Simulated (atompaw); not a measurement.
Cutoff test, americium (Am), PAW (atompaw)

atompaw 4.2.0.5 input, output lines left out:

```
Am 95
LDA-PW loggrid 2001 logderivrange -5 5 251
7 7 6 5 0 0
7 1 0
6 2 1
5 3 6
0 0 0
c
c
c
c
c
v
v
c
c
c
c
v
v
c
c
c
v
c
c
2
3.00 2.40 2.65 2.90
n
n
y
1.15
n
custom polynom2 7 10 vanderbiltortho besselshape
bessel
2.35
2.50
2.15
3.00
2.85
3.00
```

The pseudo-atom Hamiltonian at the reference potential is diagonalised in spherical Bessel functions j_l(qr) that vanish at 20 bohr, with q² up to the cutoff. All-electron valence levels (Ry): 6s -2.8561, 7s -0.2691, 6p -1.7605, 7p -0.1095, 6d -0.2838.

How do the lowest levels (Ry) of each channel move with the cutoff, and are there ghosts?

```csv
cutoff (Ry),s #1,s #2,s #3,p #1,p #2,p #3,d #1,d #2,f #1,Σ f·Δε (mRy)
8,-2.8431,-0.2652,0.0041,-1.7142,-0.1082,0.0449,-0.2445,0.0389,0.0894,351.0
10,-2.8496,-0.2673,0.0037,-1.7508,-0.1091,0.0446,-0.2674,0.0374,0.0894,91.3
15,-2.8554,-0.2677,0.0036,-1.7605,-0.1093,0.0445,-0.2801,0.0367,0.0894,8.1
18,-2.8556,-0.2685,0.0034,-1.7605,-0.1094,0.0445,-0.2806,0.0367,0.0894,5.7
25,-2.8559,-0.2688,0.0034,-1.7605,-0.1095,0.0444,-0.2829,0.0365,0.0894,1.9
30,-2.8560,-0.2688,0.0034,-1.7605,-0.1095,0.0444,-0.2831,0.0365,0.0894,1.4
40,-2.8561,-0.2690,0.0033,-1.7605,-0.1095,0.0444,-0.2836,0.0365,0.0894,0.5
45,-2.8561,-0.2690,0.0033,-1.7605,-0.1095,0.0444,-0.2836,0.0365,0.0894,0.4
400,-2.8561,-0.2691,0.0033,-1.7605,-0.1095,0.0444,-0.2838,0.0365,0.0894,0.0
```

Result: no extra level below or beside the all-electron valence levels (s, p, d, f tested); 10 mRy is reached at 15 Ry and 1 mRy at 35 Ry.

The atompaw run behind this took 2.9 s on one thread (processor not recorded).
